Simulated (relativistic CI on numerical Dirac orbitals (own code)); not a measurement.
# Ds LIX: q coefficients and field-shift factors

Method of calculation: Dirac-Coulomb-Breit CI, orbitals from a KLI potential per configuration, derivatives by finite differences, unscaled Slater integrals, QED left out (own radial code, finite nucleus).

CI space (outside the closed core [Kr] 4d10): 4f⁶, 4f⁵5s, 4f⁴5s². Levels of other configurations are missing.

With x = (α/α₀)² − 1 an excitation energy changes as ω = ω₀ + qx; K = 2q/ω₀ is the relative enhancement. Terms are leading LS components, so labels can repeat. The field-shift factor is F = δν/δ⟨r²⟩ for the transition from the lowest level.

Lowest level 4f⁶ ³P0.

| Level | ω₀ (cm⁻¹) | q (cm⁻¹) | F (GHz/fm²) |
| --- | --- | --- | --- |
| 4f⁶ ⁵D1 | 263748 | 288600 | 94.1 |
| 4f⁶ ³H6 | 343410 | 276500 | 97.3 |
| 4f⁶ ⁵D2 | 349637 | 302600 | 104 |
| 4f⁶ ³F3 | 380844 | 298300 | 105 |
| 4f⁶ ³G4 | 404873 | 300000 | 107 |
| 4f⁶ ³H5 | 408278 | 296300 | 106 |
| 4f⁶ ⁷F0 | 557373 | 575200 | 189 |
| 4f⁶ ⁵D2 | 566691 | 555800 | 185 |
| 4f⁶ ⁵G6 | 599403 | 567700 | 191 |
| 4f⁶ ⁷F3 | 609054 | 577300 | 194 |
| 4f⁶ ³K7 | 628781 | 559500 | 191 |
| 4f⁶ ⁷F1 | 632637 | 585300 | 197 |
| 4f⁶ ⁷F4 | 634091 | 579100 | 196 |
| 4f⁶ ³I5 | 639792 | 570200 | 194 |
| 4f⁶ ³M10 | 647779 | 547300 | 191 |
| 4f⁶ ³I5 | 655155 | 566700 | 195 |
| 4f⁶ ¹L8 | 661957 | 557200 | 194 |
| 4f⁶ ³F2 | 663322 | 575100 | 197 |
| 4f⁶ ³F3 | 677730 | 573900 | 198 |
| 4f⁶ ⁵H4 | 680087 | 573000 | 198 |
| 4f⁶ ⁵G2 | 685998 | 575000 | 198 |
| 4f⁶ ³M9 | 686346 | 558400 | 196 |
| 4f⁶ ³H6 | 692851 | 568300 | 198 |

At this charge energies of transitions that change n are usually good to better than 1 %, and those within a shell (Δn = 0) to a few per cent.

(1) Which transition from the lowest level has the largest |K|?

Results:

(1) 4f⁶ ⁵D1 at 263748 cm⁻¹, K = 2.19.
